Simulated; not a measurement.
Species: Ti VIII. Configuration: [Ne] 3s2 3p3 (the NIST ground configuration). Calculated with a radial shooting solver on a logarithmic mesh with Libxc functionals: non-relativistic Kohn-Sham, r2SCAN, spin-polarised, spherical densities, point nucleus; open shells are filled with parallel spins first; meta-GGA in the generalised Kohn-Sham scheme.

Unscreened Slater integrals over Kohn-Sham orbitals (cm^-1). They are taken over the spin-up orbitals.

integral    value
F0(3p,3p)  210380
F2(3p,3p)  107770
F0(3p,3s)  212320
G1(3p,3s)  142230
F0(3p,2p)  281360
F2(3p,2p)   60268
G0(3p,2p)   24349
G2(3p,2p)   25456
F0(3p,2s)  275530
G1(3p,2s)   18774
F0(3s,3s)  214520
F0(3s,2p)  282350
G1(3s,2p)   25198
F0(3s,2s)  278010
G0(3s,2s)   20169
F0(2p,2p)  694340
F2(2p,2p)  326390
F0(2p,2s)  643500
G1(2p,2s)  373940
F0(2s,2s)  610350

Derived for the open shells (J is the average intra-shell exchange parameter used in DFT+U). 3p: J = F2/5 = 21550 cm^-1.

Run time: the run behind this took 0.1 s on one thread (processor not recorded).
